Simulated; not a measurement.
C4H14I2P2Pt⁺, that is trans-PtI2(PMe2H)2 with one electron fewer. Charge 1, multiplicity 2. Geometry r2SCAN-D4/def2-SVP, that of the neutral singlet; atoms count from 1.

Cartesian coordinates in Å:
```
Pt 0.024 -0.019 0.016
I 1.635 0.607 -2.006
P 0.756 1.861 1.148
C 2.542 1.908 1.532
C 0.392 3.456 0.332
H 0.163 2.028 2.427
H 2.803 1.023 2.131
H 2.802 2.821 2.090
H 3.102 1.868 0.587
H 0.883 3.463 -0.652
H -0.695 3.542 0.182
H 0.748 4.302 0.940
I -1.609 -0.627 2.024
P -0.718 -1.890 -1.124
C -0.481 -3.495 -0.283
C -2.482 -1.847 -1.601
H -0.068 -2.098 -2.368
H 0.588 -3.633 -0.066
H -0.841 -4.325 -0.911
H -1.031 -3.474 0.670
H -3.086 -1.763 -0.685
H -2.663 -0.957 -2.222
H -2.765 -2.752 -2.160
```

In the def2 sets I, Pt take a core potential; there is no spin–orbit coupling.

(1) Estimate the Mulliken populations from the PBE0/def2-TZVP orbitals of the program.

(2) Where does the spin sit?

(3) And the Mayer bond orders between bonded heavy atoms (over 0.3)?

Results:

(1) 
```
atom  charge (e)  spin (α − β)  d electrons
 Pt1        0.33          0.31         8.53
  I2       -0.10          0.35            –
  P3        0.06         -0.01            –
  C4       -0.40          0.00            –
  C5       -0.40          0.00            –
  H6        0.12          0.00            –
  H7        0.18          0.00            –
  H8        0.18          0.00            –
  H9        0.17          0.00            –
 H10        0.17          0.00            –
 H11        0.18          0.00            –
 H12        0.18          0.00            –
 I13       -0.10          0.35            –
 P14        0.06         -0.01            –
 C15       -0.40          0.00            –
 C16       -0.40          0.00            –
 H17        0.12          0.00            –
 H18        0.18          0.00            –
 H19        0.18          0.00            –
 H20        0.17          0.00            –
 H21        0.17          0.00            –
 H22        0.18          0.00            –
 H23        0.18          0.00            –
```
Mulliken values and Mayer orders depend strongly on the basis.

(2) Summed by element: Pt 0.31, I 0.71, P -0.02, C 0.00, H 0.00, of 1 unpaired in all. Largest on single atoms: I13 0.35, I2 0.35, Pt1 0.31.

(3) Pt1–I2 0.89 (2.66 Å); Pt1–P3 0.77 (2.31 Å); Pt1–I13 0.89 (2.66 Å); Pt1–P14 0.77 (2.31 Å); P3–C4 1.03 (1.83 Å); P3–C5 1.03 (1.83 Å); P14–C15 1.02 (1.83 Å); P14–C16 1.03 (1.83 Å). Values over 0.3 also appear between atoms too far apart for a bond (I2–I13 0.34 at 5.32 Å); they arise where an orbital or an unpaired electron spreads over both atoms.
